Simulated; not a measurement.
Starting geometry of a relaxation: C2H6AlN, drawn as NC[C][AlH2].

```xyz
10

C      0.4279     0.2851    -1.0243
C     -0.8809    -0.2658    -0.4714
N     -1.2453     0.4253     0.7612
Al     2.0168    -0.1640     0.1156
H     -1.6778    -0.1209    -1.2329
H     -0.7791    -1.3559    -0.2783
H     -2.1229    -0.0128     1.1235
H     -1.4829     1.4157     0.5220
H      2.6882     1.0255     0.9427
H      3.0561    -1.2321    -0.4580
```
Charge 0, spin multiplicity 1.

Task: What does the optimisation end at, by PBE/def2-TZVP, restricted as run?

Result: After 27 energy evaluations the energy has fallen by 424.9 kJ/mol and it rearranges, SMILES N[CH][CH][AlH2]. Against the intended bonding: No longer counted as bonds: C2–H6 (1.11 → 2.07 Å). Newly counted as bonds: C1–H6 (2.17 → 1.09 Å). The end point (C1): minimum.

Final geometry:
Bond lengths (Å): C1–C2 1.366, C1–Al4 1.918, C1–H6 1.095, C2–N3 1.368, C2–H5 1.098, N3–H7 1.012, N3–H8 1.017, Al4–H9 1.611, Al4–H10 1.597; angles (°): C2–C1–Al4 126.8, C2–C1–H6 113.6, Al4–C1–H6 119.5, C1–C2–N3 127.0, C1–C2–H5 120.9, N3–C2–H5 112.1, C2–N3–H7 119.3, C2–N3–H8 118.8, H7–N3–H8 116.4, C1–Al4–H9 118.5, C1–Al4–H10 122.1, H9–Al4–H10 119.4.

Another start of this set ends 70.5 kJ/mol lower at this level ([CH2][CH][NH][AlH2]; Cs). The multiplicity was held at 1; other spin states were not compared, and one may lie lower. Bonds are judged by distance (1.2 times the sum of covalent radii, 1.32 for bridging hydrogen, 1.5 where pieces are held stiffly; atoms across a flat four-ring of two O, N, S or halogen bridges, and doubly bridged s-block atoms, are not joined).
